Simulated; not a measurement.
Reactions of `CB(S)S`.

Program: an electronic-structure code. Geometries: PBE0-D4/def2-TZVP. ΔE: electronic, gas phase. CCSD(T)/CBS is the MP2 limit (def2-TZVPP, def2-QZVPP) plus CCSD(T) − MP2 in def2-TZVPP, frozen cores. Small cases extrapolate CCSD(T) itself. Functionals use def2-TZVPP. No spin–orbit coupling; open shells (•) take unrestricted orbitals. Spin–orbit coupling would lower the free atoms: a little for B, C, S. For Ge outer-core shells are correlated without core-valence functions, so the limit isn't a true one: a few kJ/mol of doubt a bond, and 10 to 20 or more in all where bonds break to atoms. Scalar relativity is left out up to krypton. Each species was taken in one conformer, which may not be the lowest.

```tsv
reaction	r2SCAN-D4 (kJ/mol)	MP2/CBS(def2) (kJ/mol)	CCSD(T)/CBS(def2) (kJ/mol)
`CB(S)S` + silanol → `[SiH3]OB(S)S` + CH₄	-112	-110	-110
`CB(S)S` + CH₃OH → `COB(C)S` + H₂S	-55	-52	-56
`CB(S)S` + NH₃ → `NB(S)S` + CH₄	-92	-91	-90
`CB(S)S` → `BSCS`	186	182	178
`CB(S)S` + `COCC=O` → `COB(C)S` + `O=CCS`	-79	-85	-82
`CB(S)S` + `[OH][GeH2][O][SiH3]` → `CB(S)O[SiH3]` + `[OH][GeH2][SH]`	-46	-40	-44
`CB(S)S` + H₂ → `CBS` + H₂S	58	63	52
`CB(S)S` → B• + C• + 5 H• + 2 S•	3251	3254	3210
`CB(S)S` + H₂O → `CB(O)S` + H₂S	-48	-37	-44
`CB(S)S` → `CSBS`	53	53	53
```

Largest T1 diagnostic: 0.014, for `O=CCS`.

Extrapolated directly: `CB(S)S` + NH₃ → `NB(S)S` + CH₄; `CB(S)S` → B• + C• + 5 H• + 2 S•.

Wall times of runs on species here (2 to 12 atoms): PBE0-D4/def2-TZVPP single point (20 runs), 0.05 to 7.5 s each; PBE0-D4/def2-TZVP vibrational analysis (17 runs), 0.15 s to 3.9 min each. They ran on 2 to 4 threads of various AMD EPYC, Arm Neoverse and Intel Xeon processors (where recorded). Some hosts were shared with other jobs. The program was a development build.
